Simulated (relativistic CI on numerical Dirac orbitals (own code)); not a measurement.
Ds⁸⁷⁺: sensitivity of the levels to the model

Base calculation: Dirac-Coulomb-Breit CI, KLI orbitals optimised for each configuration, model QED (radiative potential, 1s self-energy scaled to tabulated hydrogen-like ionisation energies), unscaled Slater integrals.

CI space (outside the closed core [Ne]): 3s2.3p6.3d5, 3s2.3p5.3d6, 3s2.3p4.3d7, 3s.3p6.3d6, 3p6.3d7, 3s.3p5.3d7, 3s2.3p6.3d4.4s, 3s2.3p6.3d4.4p, 3s2.3p4.3d6.4s, 3s2.3p5.3d5.4s, 3s2.3p6.3d4.4f, 3s2.3p6.3d3.4s2, 3s2.3p6.3d4.5s, 3p6.3d6.4s, 3p6.3d5.4s2. Levels of other configurations are missing.

Variants: (1) valence Slater integrals scaled by 0.9; (2) QED terms removed; (3) configuration mixing switched off. Shifts of the energy above 3s2.3p6.3d5 2D_5/2, in eV, for the lowest level and the first level of each name with at least 55 % of one term (blank where a level changes its place among those of its configuration and J or its character, or is not in the variant):

| Level | Base | Δ(1) | Δ(2) | Δ(3) |
| --- | --- | --- | --- | --- |
| 3s2.3p6.3d5 2D_5/2 | 0.00 | 0.00 | 0.00 | 0.00 |
| 3s2.3p6.3d5 2D_3/2 | 515.24 | -5.32 | -0.86 | +0.72 |
| 3s2.3p6.3d5 4G_9/2 | 903.49 | +0.54 | -1.73 | -1.96 |
| 3s2.3p6.3d5 2I_13/2 | 903.91 | -0.31 | -1.73 | -2.63 |
| 3s2.3p6.3d5 4D_1/2 | 917.43 | -0.01 | -1.73 | -1.04 |
| 3s2.3p6.3d5 4F_5/2 | 936.22 | -1.96 | -1.73 | -0.57 |
| 3s2.3p6.3d5 2P_3/2 | 988.64 | -7.04 | -1.72 | +0.24 |
| 3s2.3p5.3d6 4H°_13/2 | 1428.28 | +4.95 | +3.78 | -3.20 |
| 3s2.3p5.3d6 4I°_15/2 | 1438.81 | +3.44 | +3.78 | -3.40 |

At this charge energies of transitions that change n are usually good to better than 1 %, and those within a shell (Δn = 0) to a few per cent.

Ionisation energy from the two ground configurations alone: base 12806.2 eV. The NIST ASD value (theoretical) is 12810 eV.

LS names give the leading component of a level, which can be under half, so a name can repeat, a term be missing and a line seem to break the LS rules.

Run times: 4 timed runs behind this needed 1.5 to 1.8 s of wall time each, on one thread (processor not recorded).
